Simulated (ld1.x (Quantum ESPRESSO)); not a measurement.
**Scattering properties, ultrasoft potential for Si (Z = 14)**

silicon (Si), ultrasoft, made with ld1.x (Quantum ESPRESSO) 7.5 (PBE, non-relativistic). Core [Ne], reference 3s2 3p2. Waves: 3s (bound): rcut 1.80, rcutus 2.00 bohr; 3s channel at -0.4 Ry: rcut 1.80, rcutus 2.00 bohr; 3p (bound): rcut 1.40, rcutus 1.70 bohr; 3p channel at 3.4 Ry: rcut 1.40, rcutus 1.70 bohr. Local part: all-electron potential smoothed inside 1.90 bohr (lloc = -2). Core correction: a·sin(br)/r model core, default radius (core density twice the valence density). Augmentation charge: PSQ, inside the norm-conserving radii.

The phase is arctan(r·u′/u) with u = r·R(r), unwrapped; energies in Ry, scanned from -3 to 5 Ry. A pole is an energy at which the radial function vanishes at the test radius. The pseudo phase is shifted by a multiple of π to meet the all-electron one at the reference energy, and phase errors are pseudo minus all-electron; the curves can meet again beyond the range given. Levels narrower than the energy grid can be missing from the lists of poles.

```
channel  radius (bohr)  reference energy (Ry)  poles, all-electron  poles, pseudo  unbroken range about the reference energy with phases within 0.05 rad  phase error 1 Ry above the reference energy (rad)
      s           2.21                  -0.79                 1.16           1.16                                                              below 4.3                                             -0.000
      p           2.21                  -0.30                 2.09           2.09                                                        the whole range                                             -0.000
```

Phases in the s channel:

```json
{"E (Ry)": "-3.00", "all-electron": "1.202", "pseudo": "1.202"}
{"E (Ry)": "-2.52", "all-electron": "1.129", "pseudo": "1.129"}
{"E (Ry)": "-2.04", "all-electron": "0.999", "pseudo": "0.999"}
{"E (Ry)": "-1.56", "all-electron": "0.716", "pseudo": "0.716"}
{"E (Ry)": "-1.08", "all-electron": "-0.017", "pseudo": "-0.017"}
{"E (Ry)": "-0.60", "all-electron": "-0.902", "pseudo": "-0.902"}
{"E (Ry)": "-0.12", "all-electron": "-1.274", "pseudo": "-1.274"}
{"E (Ry)": "0.36", "all-electron": "-1.436", "pseudo": "-1.436"}
{"E (Ry)": "0.84", "all-electron": "-1.528", "pseudo": "-1.528"}
{"E (Ry)": "1.32", "all-electron": "-1.590", "pseudo": "-1.590"}
{"E (Ry)": "1.80", "all-electron": "-1.640", "pseudo": "-1.640"}
{"E (Ry)": "2.28", "all-electron": "-1.684", "pseudo": "-1.686"}
{"E (Ry)": "2.76", "all-electron": "-1.730", "pseudo": "-1.733"}
{"E (Ry)": "3.24", "all-electron": "-1.782", "pseudo": "-1.788"}
{"E (Ry)": "3.72", "all-electron": "-1.848", "pseudo": "-1.863"}
{"E (Ry)": "4.20", "all-electron": "-1.945", "pseudo": "-1.983"}
{"E (Ry)": "4.68", "all-electron": "-2.109", "pseudo": "-2.224"}
```

The calculation behind this took 0.69 s of wall time on one thread (processor not recorded).
